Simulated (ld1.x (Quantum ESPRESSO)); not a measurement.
PBE TM dataset for U, scalar-relativistic all-electron reference.

ld1.x (Quantum ESPRESSO) 7.5 input, shortened:

```
&input
   title='U', zed=92., rel=1, dft='PBE', iswitch=3,
   config='[Rn] 5f3 6d0 7s0 7p0'
 /
 &inputp
   pseudotype=2, tm=.true., lloc=0,
   nlcc=.true., rcore=0.75
 /
4
6P  2  1   6.00   0.00  2.25  2.25  0.0
6D  3  2   0.00   0.00  3.85  3.85  0.0
5F  4  3   3.00   0.00  1.25  1.25  0.0
6S  1  0   2.00   0.00  2.45  2.45  0.0
 &test
   configts(1)='5f3 6s2 6p6 6d0 7s0 7p0'
 /
```

Poles of the logarithmic derivatives, all-electron (AE) and pseudo (PS). s: poles at -5.2, -1.1, 2.4 (AE) and -5.2, -1.7, 0.9, 4.8 (PS) Ry. p: poles at -3.3, -0.2, 3.7 (AE) and -3.3, -0.4, 2.7 (PS) Ry. d: poles at -1.5, 1.2 (AE) and -1.5, 1.1, 4.6 (PS) Ry. f: poles at -1.9, 0.3, 3.5 (AE) and -1.9, 0.2, 3.4 (PS) Ry. Test radius 4.20 bohr.

* Cutoffs needed: 120 Ry and 140 Ry (the cutoffs (Ry, on a coarse ladder) from which the occupation-weighted sum of valence levels, in a spherical-Bessel basis at the reference potential, stays within 10 and 1 mRy of its value at 400 Ry)
* Ghost test: no extra level below or beside the all-electron valence levels (p, d, f, s tested) (spherical-Bessel basis up to 400 Ry, 20 bohr box)
* Configuration tests: 2 of 7 tests not solved or not reliable; not counted: 5f3 6s2 6p6 6d1 7s2 7p0 (solver errors, printed error -1321 eV); 5f3 6s2 6p6 6d2 7s1 7p0 (pseudo-atom not self-consistent, printed error -5.3 eV)

Cost: the run behind this needed 8.7 s (wall time) on one thread (processor not recorded).
